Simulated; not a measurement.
Ac73+, configuration [Ne] 3s2 3p4. All-electron calculation, Dirac Kohn-Sham, PBE, spin-unpolarised, spherical densities, finite nucleus; open shells fill j = l - 1/2 first; Fermi nuclear charge, rms radius 5.6697 fm. Program: a radial shooting solver on a logarithmic mesh with Libxc functionals.

Normalised radial functions P(r) = r R(r) (large component), r in bohr:

| r | 1s1/2 | 2p1/2 | 3p3/2 |
|---|---|---|---|
| 0.0009653 | 2.5581 | 0.1573 | 0.0109 |
| 0.001198 | 2.9556 | 0.1931 | 0.0162 |
| 0.001487 | 3.3974 | 0.2382 | 0.0241 |
| 0.001845 | 3.8807 | 0.2955 | 0.0357 |
| 0.00229 | 4.3985 | 0.3686 | 0.0526 |
| 0.00282 | 4.9177 | 0.4585 | 0.0761 |
| 0.0035 | 5.4586 | 0.5779 | 0.1110 |
| 0.004343 | 5.9716 | 0.7312 | 0.1608 |
| 0.00539 | 6.4165 | 0.9270 | 0.2305 |
| 0.00669 | 6.7425 | 1.1748 | 0.3267 |
| 0.008303 | 6.8921 | 1.4834 | 0.4562 |
| 0.01031 | 6.8081 | 1.8587 | 0.6252 |
| 0.01269 | 6.4645 | 2.2818 | 0.8281 |
| 0.01575 | 5.8197 | 2.7720 | 1.0761 |
| 0.01954 | 4.9115 | 3.2814 | 1.3444 |
| 0.02426 | 3.8264 | 3.7522 | 1.5941 |
| 0.0301 | 2.6998 | 4.1016 | 1.7586 |
| 0.03736 | 1.6849 | 4.2321 | 1.7443 |
| 0.04637 | 0.9031 | 4.0593 | 1.4467 |
| 0.05709 | 0.4148 | 3.5768 | 0.8221 |
| 0.07085 | 0.1472 | 2.8051 | -0.1620 |
| 0.08794 | 0.0392 | 1.9102 | -1.3232 |
| 0.1091 | 0.0073 | 1.0920 | -2.3405 |
| 0.1355 | 0.0009 | 0.5024 | -2.8483 |
| 0.1681 | 0.0001 | 0.1765 | -2.6512 |
| 0.2086 | 0.0000 | 0.0443 | -1.9016 |
| 0.2569 | 0.0000 | 0.0079 | -1.0531 |
| 0.3188 | 0.0000 | 0.0008 | -0.4102 |
| 0.3957 | 0.0000 | 0.0000 | -0.1067 |
| 0.4911 | 0.0000 | 0.0000 | -0.0170 |

1s1/2: eigenvalue -113260 eV, 0 radial nodes, <r> = 0.0143 bohr, 90 % of the charge inside 0.0264 bohr. 2p1/2: eigenvalue -25324 eV, 0 radial nodes, <r> = 0.0479 bohr, 90 % of the charge inside 0.0805 bohr. 3p3/2: eigenvalue -9221.9 eV, 1 radial node at r = 0.0686 bohr, <r> = 0.149 bohr, 90 % of the charge inside 0.222 bohr.

The run behind this took 0.07 s of wall time on one thread (processor not recorded).
